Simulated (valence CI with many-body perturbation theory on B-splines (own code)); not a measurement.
No¹⁹⁺: E2, M1 decay

Calculated by configuration interaction combined with many-body perturbation theory (CI+MBPT): five valence electrons over a frozen Dirac-Fock core [Xe] 4f14 5d10, a basis of 7 s, 7 p, 7 d, 7 f, 4 g, 2 h functions for each j, with the one-electron correlation potential Σ1, the two-electron term Σ2, the three-electron term Σ3, Breit, model QED; selected CI, second order for the rest, scaled by the run's own slope (own B-spline code, finite nucleus).

No measured levels were compared; by estimate terms of the open shell hold to a few per cent of their energy, and close levels can change places; configurations with another count of f electrons can be misplaced by thousands of cm⁻¹. Among the levels kept, up to 1200 cm⁻¹ of a level comes from second order outside the variational space, and about a tenth of that is noise between levels of different J, which matters for small intervals.

Lines 51 to 100 of 120 in falling wavelength, among levels below 36.724 eV, chosen from the decays that carry over 1 % of a level's rate. Wavelengths and rates use the calculated energies, so an error of 2000 cm⁻¹ moves a line at 3413 Å by 6.8 % and its rate by three times that or more. Electric multipoles are in the length gauge, E1 and E2 with the static RPA response of the core. Weak lines are less certain than strong ones. Lines between different terms over intervals too small for the method are left out, as are lines whose strength nearly cancels. Where a level lies close to another of its J and parity, the split of strength between their lines is uncertain.

Levels are named by their leading jj configuration (3d3/2^4 stands for four electrons in 3d with j = 3/2), which in mixed levels can hold well under half, so a name can repeat and another be missing. Letters in brackets count levels of one name in rising energy.

```tsv
λ vac (Å)	Upper	Lower	Type	A (s⁻¹)	Branch %
3413	(5f5/2 5f7/2^2 6s^2) J=5/2 [a]	(5f5/2^2 5f7/2 6s^2) J=7/2 [b]	M1	5.04e+01	9.9
3400	(5f5/2 5f7/2^2 6s^2) J=7/2 [a]	(5f5/2^2 5f7/2 6s^2) J=5/2 [a]	M1	4.85e+02	71.8
3262	(5f5/2^3 6s^2) J=5/2	(5f5/2^3 6s^2) J=9/2	E2	1.87e-01	3.4
3231	(5f5/2 5f7/2^2 6s^2) J=13/2 [b]	(5f5/2^2 5f7/2 6s^2) J=11/2 [b]	M1	1.03e+02	34.5
3214	(5f5/2 5f7/2^2 6s^2) J=3/2 [b]	(5f5/2^2 5f7/2 6s^2) J=5/2 [b]	M1	9.27e+01	10.5
3205	(5f5/2 5f7/2^2 6s^2) J=3/2 [b]	(5f5/2^2 5f7/2 6s^2) J=1/2	M1	3.53e+02	40.1
3179	(5f5/2 5f7/2^2 6s^2) J=9/2 [b]	(5f5/2^2 5f7/2 6s^2) J=7/2 [b]	M1	2.16e+02	60.4
3160	(5f5/2 5f7/2^2 6s^2) J=3/2 [b]	(5f5/2^2 5f7/2 6s^2) J=3/2 [b]	M1	2.40e+02	27.2
3137	(5f5/2 5f7/2^2 6s^2) J=15/2	(5f5/2^2 5f7/2 6s^2) J=13/2	M1	2.66e+02	62.4
3115	(5f5/2 5f7/2^2 6s^2) J=3/2 [a]	(5f5/2^2 5f7/2 6s^2) J=5/2 [a]	M1	8.48e+01	11.9
3051	(5f5/2 5f7/2^2 6s^2) J=3/2 [a]	(5f5/2^2 5f7/2 6s^2) J=3/2 [a]	M1	5.92e+02	83.1
3008	(5f5/2^2 5f7/2 6s^2) J=11/2 [b]	(5f5/2^2 5f7/2 6s^2) J=11/2 [a]	M1	2.67e+01	29.1
3006	(5f5/2 5f7/2^2 6s^2) J=9/2 [a]	(5f5/2^2 5f7/2 6s^2) J=9/2 [a]	M1	4.05e+02	54.3
2919	(5f5/2 5f7/2^2 6s^2) J=11/2 [a]	(5f5/2^2 5f7/2 6s^2) J=13/2	M1	5.12e+01	11.3
2919	(5f5/2 5f7/2^2 6s^2) J=7/2 [b]	(5f5/2^2 5f7/2 6s^2) J=7/2 [b]	M1	3.04e+01	10.8
2859	(5f5/2 5f7/2^2 6s^2) J=7/2 [a]	(5f5/2^2 5f7/2 6s^2) J=9/2 [a]	M1	7.53e+00	1.1
2821	(5f5/2^2 6s^2 6p1/2) J=9/2	(5f5/2^2 5f7/2 6s^2) J=7/2 [b]	M1	1.44e+02	57.1
2821	(5f5/2 5f7/2^2 6s^2) J=5/2 [b]	(5f5/2^2 5f7/2 6s^2) J=5/2 [b]	M1	3.46e+02	34.4
2779	(5f5/2 5f7/2^2 6s^2) J=5/2 [b]	(5f5/2^2 5f7/2 6s^2) J=3/2 [b]	M1	1.83e+02	18.2
2755	(5f5/2 5f7/2^2 6s^2) J=5/2 [a]	(5f5/2^2 5f7/2 6s^2) J=7/2 [a]	M1	1.77e+02	34.9
2735	(5f5/2^2 5f7/2 6s^2) J=9/2 [b]	(5f5/2^2 5f7/2 6s^2) J=11/2 [a]	M1	1.58e+01	10.1
2733	(5f5/2^2 5f7/2 6s^2) J=9/2 [a]	(5f5/2^3 6s^2) J=9/2	M1	3.75e+02	97.1
2728	(5f5/2 5f7/2^2 6s^2) J=13/2 [a]	(5f5/2^2 5f7/2 6s^2) J=11/2 [a]	M1	7.64e+02	91.2
2661	(5f5/2 5f7/2^2 6s^2) J=11/2 [a]	(5f5/2^2 5f7/2 6s^2) J=9/2 [a]	M1	2.73e+02	60.6
2649	(5f5/2^2 6s^2 6p1/2) J=7/2	(5f5/2^2 5f7/2 6s^2) J=9/2 [b]	M1	1.60e+01	7.8
2623	(5f5/2 5f7/2^2 6s^2) J=13/2 [b]	(5f5/2^2 5f7/2 6s^2) J=15/2	M1	5.01e+01	16.8
2613	(5f5/2 5f7/2^2 6s^2) J=5/2 [a]	(5f5/2^2 5f7/2 6s^2) J=5/2 [a]	M1	6.87e+01	13.5
2568	(5f5/2 5f7/2^2 6s^2) J=5/2 [a]	(5f5/2^2 5f7/2 6s^2) J=3/2 [a]	M1	1.49e+02	29.3
2496	(5f5/2^2 6s^2 6p1/2) J=7/2	(5f5/2^2 5f7/2 6s^2) J=5/2 [b]	M1	8.97e+00	4.4
2486	(5f5/2^2 5f7/2 6s^2) J=3/2 [b]	(5f5/2^3 6s^2) J=3/2	M1	2.00e+01	10.5
2459	(5f5/2^2 5f7/2 6s^2) J=1/2	(5f5/2^3 6s^2) J=3/2	M1	3.20e+02	92.8
2453	(5f5/2^2 5f7/2 6s^2) J=5/2 [b]	(5f5/2^3 6s^2) J=3/2	M1	1.61e+02	48.2
2423	(5f5/2 5f7/2^2 6s^2) J=7/2 [b]	(5f5/2^2 5f7/2 6s^2) J=7/2 [a]	M1	4.94e+00	1.8
2388	(5f5/2 5f7/2^2 6s^2) J=17/2	(5f5/2^2 5f7/2 6s^2) J=15/2	M1	1.99e+02	76.7
2356	(5f5/2^2 6s^2 6p1/2) J=9/2	(5f5/2^2 5f7/2 6s^2) J=7/2 [a]	M1	1.14e+01	4.5
2322	(5f5/2 5f7/2^2 6s^2) J=1/2	(5f5/2^2 5f7/2 6s^2) J=3/2 [a]	M1	7.69e+01	18.6
2314	(5f5/2 5f7/2^2 6s^2) J=5/2 [b]	(5f5/2^2 5f7/2 6s^2) J=7/2 [b]	M1	2.29e+02	22.8
2313	(5f5/2 5f7/2^2 6s^2) J=7/2 [b]	(5f5/2^2 5f7/2 6s^2) J=5/2 [a]	M1	3.54e+00	1.3
2266	(5f5/2^2 5f7/2 6s^2) J=7/2 [a]	(5f5/2^3 6s^2) J=9/2	M1	7.58e+01	92.0
2215	(5f5/2 5f7/2^2 6s^2) J=11/2 [b]	(5f5/2^2 5f7/2 6s^2) J=13/2	M1	4.31e+01	10.9
2211	(5f5/2 5f7/2^2 6s^2) J=9/2 [a]	(5f5/2^2 5f7/2 6s^2) J=11/2 [a]	M1	1.09e+02	14.6
2090	(5f5/2 5f7/2^2 6s^2) J=3/2 [b]	(5f5/2^2 5f7/2 6s^2) J=5/2 [a]	M1	1.55e+02	17.6
2063	(5f5/2 5f7/2^2 6s^2) J=11/2 [b]	(5f5/2^2 5f7/2 6s^2) J=9/2 [a]	M1	2.34e+01	5.9
2045	(5f5/2 5f7/2^2 6s^2) J=13/2 [b]	(5f5/2^2 5f7/2 6s^2) J=13/2	M1	9.63e+01	32.2
2019	(5f5/2 5f7/2^2 6s^2) J=11/2 [a]	(5f5/2^2 5f7/2 6s^2) J=11/2 [a]	M1	1.02e+02	22.6
1991	(5f5/2 5f7/2^2 6s^2) J=5/2 [b]	(5f5/2^2 5f7/2 6s^2) J=7/2 [a]	M1	6.86e+01	6.8
1956	(5f5/2^2 5f7/2 6s^2) J=7/2 [b]	(5f5/2^3 6s^2) J=9/2	M1	1.40e+01	5.0
1916	(5f5/2 5f7/2^2 6s^2) J=5/2 [b]	(5f5/2^2 5f7/2 6s^2) J=5/2 [a]	M1	5.50e+01	5.5
1892	(5f5/2 5f7/2^2 6s^2) J=5/2 [b]	(5f5/2^2 5f7/2 6s^2) J=3/2 [a]	M1	5.70e+01	5.7
1827	(5f5/2 5f7/2^2 6s^2) J=7/2 [b]	(5f5/2^3 6s^2) J=5/2	M1	1.87e+01	6.7
```

Time and hardware: the run behind this took 29 min of wall time on one thread of Intel Xeon at 2.3 GHz. The host was shared, so the time is rough.
